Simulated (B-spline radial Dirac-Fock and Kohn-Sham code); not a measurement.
## No⁶⁺: non-radiative channels of the 2p3/2 vacancy

System: the No⁶⁺ ion, [Rn] 5f10.

The run's input, task.json:

```json
{"items": [{
  "Z": 102,
  "q": 6,
  "cfg": [[1, 0, 2], [2, 0, 2], [2, 1, 6], [3, 0, 2], [3, 1, 6], [3, 2, 10], [4, 0, 2], [4, 1, 6], [4, 2, 10], [4, 3, 14], [5, 0, 2], [5, 1, 6], [5, 2, 10], [5, 3, 10], [6, 0, 2], [6, 1, 6]],
  "A": 259,
  "rrms": 5.8989,
  "do": ["binding", "quiet", "decay"],
  "holes": ["K", "L1", "L2", "L3", "M1", "M2", "M3", "M4", "M5", "N1", "N2", "N3", "N4", "N5", "N6", "N7"]
}]}
```

Run with: `python xray_run.py task.json out`

Calculated with an atomic code on a B-spline grid, using a relativistic independent-particle model: LDA orbitals of the hole state, radiative multipoles to third order, Auger rates from the Coulomb interaction with a continuum orbital, Dirac-Fock energies. Kinetic energies are configuration averages from the vacuum level; the two-hole energies are estimated from single-hole states.

```
transition  kinetic energy (eV)  width (meV)  share (%)
   L3-M1M3               8256.0          167        3.2
   L3-M2M3               8686.3          287        5.5
   L3-M1M5               9205.2         72.1        1.4
   L3-M2M5               9642.5         83.7        1.6
   L3-M3M3              10219.8          296        5.7
   L3-M3M4              10893.3          340        6.6
   L3-M3M5              11187.2          406        7.8
   L3-M4M4              11561.9         45.0        0.9
   L3-M4M5              11848.2          881       17.0
   L3-M5M5              12138.8          536       10.4
   L3-M2N3              12976.3         51.1        1.0
   L3-M3N1              13869.0         46.0        0.9
   L3-M3N2              14075.3         71.1        1.4
   L3-M3N3              14505.7          130        2.5
   L3-M3N4              14827.4         82.9        1.6
   L3-M3N5              14903.5         97.4        1.9
   L3-M4N3              15184.6         55.0        1.1
   L3-M5N3              15470.9         73.9        1.4
   L3-M4N5              15583.1          150        2.9
   L3-M5N4              15793.1          181        3.5
   L3-M5N5              15870.5          210        4.1
   L3-M5N6              16296.2         58.0        1.1
   L3-M5N7              16319.4         48.7        0.9
   L3-M5O5              16827.4         45.7        0.9
```

The listed channels hold 85 % of the non-radiative rate. Summed by principal shells, of 5.18 eV in all: LMM 61.0 %, LMN 27.9 %, LMO 6.1 %, LNN 2.9 %, LNO 1.3 %, LMP 0.5 %.
